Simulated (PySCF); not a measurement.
**How the method moves the HOMO and LUMO of `ClC(Cl)[SiH2][GeH3]`**

CH₆Cl₂GeSi.
Z-matrix (Å and degrees, PBE0-D3(BJ)/def2-SVP geometry), rows numbered from 1:
```
Cl
C   1  1.7839
Cl  2  1.7837  1  111.64
Si  2  1.9136  1  109.16  3  -120.90
Ge  4  2.3802  2  108.56  1    61.46
H   2  1.0980  1  106.69  3   116.20
H   4  1.4944  2  107.65  1  -177.50
H   4  1.4943  2  107.65  1   -59.89
H   5  1.5362  4  110.34  2   -60.72
H   5  1.5405  4  108.93  2   179.96
H   5  1.5362  4  110.27  2    60.60
```

Basis pcSseg-1 throughout (PySCF), one geometry. The structure is a single PBE0-D3(BJ)/def2-SVP conformer in the gas phase; no vibrational or solvent corrections. The calculation is non-relativistic, for germanium too.

Problem. How do the orbital energies, the gap and the dipole change with the method?

Solution. 
| method | kind | HOMO (eV) | LUMO (eV) | gap (eV) | μ (D) | SCF cycles |
| --- | --- | --- | --- | --- | --- | --- |
| BLYP | GGA | -6.80 | -1.42 | 5.39 | 1.43 | 12 |
| OPBE | GGA | -6.96 | -1.47 | 5.48 | 1.46 | 12 |
| PBE | GGA | -6.96 | -1.58 | 5.38 | 1.43 | 12 |
| B97-D | GGA | -6.97 | -1.50 | 5.48 | 1.50 | 12 |
| KT3 | GGA | -7.07 | -1.66 | 5.41 | 1.47 | 12 |
| KT2 | GGA | -7.07 | -1.77 | 5.30 | 1.49 | 12 |
| LDA | LDA | -7.08 | -1.78 | 5.29 | 1.47 | 12 |
| BP86 | GGA | -7.08 | -1.69 | 5.39 | 1.47 | 12 |
| B3LYP | global hybrid | -8.06 | -0.83 | 7.23 | 1.57 | 11 |
| B97-2 | global hybrid | -8.07 | -0.68 | 7.39 | 1.61 | 11 |
| PBE0 | global hybrid | -8.31 | -0.64 | 7.68 | 1.60 | 11 |
| mPW1PW91 | global hybrid | -8.35 | -0.64 | 7.71 | 1.62 | 11 |
| BHandHLYP | global hybrid | -9.49 | 0.39 | 9.88 | 1.73 | 11 |
| CAM-B3LYP | range-separated hybrid | -9.65 | 0.51 | 10.16 | 1.65 | 11 |
| wB97X-D | range-separated hybrid | -10.22 | 1.12 | 11.33 | 1.70 | 12 |
| LC-wPBE | range-separated hybrid | -11.04 | 1.66 | 12.70 | 1.72 | 13 |
| HF | Hartree–Fock | -11.21 | 2.76 | 13.97 | 1.93 | 11 |

The HOMO spans 4.40 eV, from BLYP down to HF, and the gap runs from 5.29 eV (LDA) to 13.97 eV (HF). Over the methods BLYP (0 %), OPBE (0 %), PBE (0 %), B97-D (0 %), KT3 (0 %), KT2 (0 %), LDA (0 %), BP86 (0 %), B3LYP (20 %), B97-2 (21 %), PBE0 (25 %), mPW1PW91 (25 %), BHandHLYP (50 %), HF (100 %), a straight line through the gap against the share of exact exchange rises by 0.87 eV for each 10 % (correlation coefficient 0.999). The dipole ranges from 1.43 D (BLYP) to 1.93 D (HF). This basis has no diffuse functions.

Time and hardware: 17 timed runs behind this (inputs of 11 atoms) took 18 to 37 s of wall time each (median 30 s), on one thread of Arm Neoverse N1 or Arm Neoverse V2. Among them: B97-2/pcSseg-1 NMR shielding, 18 s; mPW1PW91/pcSseg-1 NMR shielding, 19 s; CAM-B3LYP/pcSseg-1 NMR shielding, 26 s; B97-D/pcSseg-1 NMR shielding, 36 s; BP86/pcSseg-1 NMR shielding, 36 s; PBE/pcSseg-1 NMR shielding, 37 s. The times give a sense of scale, and aren't a controlled comparison. The hosts were shared, so the times are rough.
